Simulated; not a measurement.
Input (B3LYP/def2-TZVPD):

Input:
```yaml
crystal:
  periodic: [false, false, false]
  atoms:
    - {symbol: Zr, position_ang: [0.02771711, -0.22005480, 0.34240036]}
    - {symbol: O, position_ang: [-0.05811868, -1.65909430, -0.67111565]}
    - {symbol: O, position_ang: [0.70364923, 1.37833465, -0.58152725]}
    - {symbol: O, position_ang: [-0.78411610, 1.38103364, -0.45935892]}
basis:
  gaussian:
    orbitals: def2-TZVPD
hamiltonian:
  xc: {name: B3LYP}
total_charge: -1
magnetization: {spin_polarized: true, initial_magnetization: 1}
```

Output:

```
Functional definition: B3LYP
integrals: 0.07 GiB planned
907 factors; their error is unknown
mean field: 0.81 GiB planned
mean field evaluation 1: about -7420.8368 eV, gradient 3.7e1 eV
mean field evaluation 2: about -7294.3733 eV, gradient 1.5e2 eV
mean field evaluation 4: about -7425.6490 eV, gradient 9.4e0 eV
mean field evaluation 8: about -7425.9867 eV, gradient 7.6e-2 eV
mean field evaluation 16: about -7426.0166 eV, gradient 6.9e-4 eV
mean field -7426.01658433 eV, -272.9010759393 hartree, gradient 6.6e-5 eV, S^2 0.751274; 0 other end points of the search recorded, 0 dependent functions left out
reference -7426.01680396 eV, -272.9010840105 hartree; 19, 18 occupied and 141, 142 virtual orbitals, 907 factors
Total energy: -7426.01680396 eV, -272.9010840105 hartree
```

This state (charge -1, doublet) is run at the relaxed geometry of the species with charge 0 and multiplicity 1.
